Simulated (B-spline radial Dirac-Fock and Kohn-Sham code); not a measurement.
**Form factor and incoherent scattering function of I⁻**

System: the I⁻ ion in the configuration [Kr] 4d10 5s2 5p6, inside a Watson sphere of charge +1 and radius 2.2 Å (a model of the Madelung potential; inside it an electron's potential energy is lowered by 6.5 eV).

Input of the calculation (task.json; shells as n, l, electrons):

```json
{"items": [{
  "Z": 53,
  "q": -1,
  "cfg": [[1, 0, 2], [2, 0, 2], [2, 1, 6], [3, 0, 2], [3, 1, 6], [3, 2, 10], [4, 0, 2], [4, 1, 6], [4, 2, 10], [5, 0, 2], [5, 1, 6]],
  "A": 127,
  "rrms": 4.75,
  "watson": [1, 2.2],
  "do": ["scatter"],
  "s": [0.0, 0.06, 0.07, 0.09, 0.11, 0.13, 0.16, 0.19, 0.24, 0.29, 0.36, 0.44, 0.53, 0.65, 0.8, 0.98, 1.19, 1.46, 1.79, 2.19, 2.67, 3.27, 4.0],
  "pz": [0, 0.1, 0.2, 0.3, 0.4, 0.5, 0.6, 0.8, 1.0, 1.2, 1.4, 1.6, 1.8, 2.0, 2.5, 3.0, 4.0, 5.0, 7.0, 10.0, 15.0, 20.0, 30.0, 40.0, 60.0, 100.0],
  "hv_scatter": [1000, 5000, 10000, 17479.3, 20000, 200000, 500000, 1000000]
}]}
```

Launch: `python xray_run.py task.json out`

Level of theory: Dirac-Fock densities; a radial finite-basis atomic code. f₀ is the Fourier transform of the spherical electron density, S the Waller-Hartree incoherent function, and s = sin θ/λ. The electron scattering factor follows from the Mott-Bethe formula f_e = 0.023934 Å⁻¹·(Z − f₀)/s².

| s (Å⁻¹) | f₀ | S | f_e (Å) |
| --- | --- | --- | --- |
| 0 | 54.000 | 0.000 | – |
| 0.06 | 52.155 | 2.033 | 5.619 |
| 0.07 | 51.555 | 2.620 | 7.056 |
| 0.09 | 50.208 | 3.838 | 8.251 |
| 0.11 | 48.738 | 5.050 | 8.430 |
| 0.13 | 47.227 | 6.224 | 8.176 |
| 0.16 | 45.002 | 7.917 | 7.478 |
| 0.19 | 42.919 | 9.537 | 6.684 |
| 0.24 | 39.830 | 12.015 | 5.472 |
| 0.29 | 37.143 | 14.131 | 4.513 |
| 0.36 | 33.821 | 16.584 | 3.542 |
| 0.44 | 30.436 | 18.999 | 2.789 |
| 0.53 | 27.091 | 21.500 | 2.208 |
| 0.65 | 23.460 | 24.603 | 1.673 |
| 0.8 | 20.190 | 28.090 | 1.227 |
| 0.98 | 17.537 | 31.539 | 0.884 |
| 1.19 | 15.195 | 34.558 | 0.639 |
| 1.46 | 12.503 | 37.423 | 0.455 |
| 1.79 | 9.650 | 40.144 | 0.324 |
| 2.19 | 7.252 | 42.730 | 0.228 |
| 2.67 | 5.722 | 45.079 | 0.159 |
| 3.27 | 4.762 | 47.217 | 0.108 |
| 4 | 3.891 | 49.043 | 0.073 |

f₀ starts at the number of electrons, 54, and has fallen to half at s ≈ 0.53 Å⁻¹. The sum of ⟨r²⟩ over the electrons is 75.25 bohr². For an ion f_e diverges as s goes to zero, because of the net charge.
